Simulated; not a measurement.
Program: an electronic-structure code. Geometries: PBE0-D4/def2-TZVP. ΔE: electronic, gas phase. CBS: MP2 limit from def2 TZ/QZ plus the TZ coupled-cluster correction, frozen cores. This one scheme is used for every species. Functionals use def2-TZVPP. Elements past krypton have def2 core potentials. For Sn outer-core shells are correlated without core-valence functions, which leaves a few kJ/mol of doubt a bond. One conformer a species, not always the lowest.

Consider the formal exchange of groups at a C–F bond: `FC[SiH2][SnH3]` + CH₄ → `CC[SiH2][SnH3]` + H–F.

`FC[SiH2][SnH3]`:

Cartesian coordinates in Å:
```
F 0.683 -2.123 -0.362
C 1.299 -0.954 -0.799
Si 0.038 0.468 -0.864
Sn -1.224 0.597 1.362
H 1.737 -1.149 -1.783
H 2.115 -0.719 -0.107
H -0.908 0.251 -1.991
H 0.798 1.723 -1.120
H -0.116 0.582 2.663
H -2.293 -0.718 1.545
H -2.131 2.042 1.456
```

CH₄:

Cartesian coordinates in Å:
```
C 0.000 0.000 0.000
H -0.132 -1.073 0.138
H -0.094 0.245 -1.058
H 0.988 0.293 0.354
H -0.762 0.535 0.566
```

`CC[SiH2][SnH3]`:

Z-matrix (Å, degrees):
```
C
C 1 1.525
H 1 1.093 2 111.6
H 1 1.093 2 111.4 3 -119.8
H 1 1.093 2 111.5 3 120.1
Si 2 1.883 1 113.7 3 61.2
H 2 1.096 1 110.4 3 -177.8
H 2 1.095 1 110.6 3 -60.7
Sn 6 2.564 2 111.6 1 -59.6
H 6 1.491 2 110.0 1 60.6
H 6 1.490 2 110.5 1 179.5
H 9 1.711 6 110.9 2 -55.8
H 9 1.709 6 111.6 2 -175.8
H 9 1.710 6 111.8 2 63.8
```

H–F:

```xyz
2

F    -0.071   -0.441   -0.112
H     0.071    0.441    0.112
```

CCSD(T)/CBS gives -63.0 kJ/mol.

Another level gave -48.8 kJ/mol. Which?
A. CCSD(T)/def2-TZVPP
B. r2SCAN/def2-TZVPP
C. MP2/def2-TZVPP
D. PBE-D4/def2-TZVPP

D. PBE-D4 -48.8, MP2/def2-TZVPP -70.4, r2SCAN -44.7, CCSD(T)/def2-TZVPP -59.1 kJ/mol.

Largest T1 diagnostic among the species: 0.013.

From PBE to PBE0 (25 % exact exchange), in def2-TZVPP and without D4, ΔE moves by −7.1 kJ/mol. In def2-TZVPP, CCSD(T) changes the Hartree–Fock value by −23.4 kJ/mol (the triples alone add −1.8 kJ/mol) and MP2 changes it by −34.7 kJ/mol.

CCSD(T)/CBS has its own doubt, a few kJ/mol and more with outer-core shells, so smaller differences from it don't rank the levels.

Wall-clock times of runs on species here (2 to 14 atoms): PBE0-D4/def2-TZVPP single point (4 runs), 0.15 to 2.5 s each on 2 to 4 threads, plus one NVIDIA H100 GPU for one of the runs; PBE0-D4/def2-TZVP relaxation (4 runs), 0.76 to 34 s each on 2 to 4 threads, plus one NVIDIA H100 GPU for one of the runs. They ran on AMD EPYC 7R13 or Arm Neoverse V2 (where recorded). Some hosts and some GPUs were shared, so the times are rough. The program was a development build.
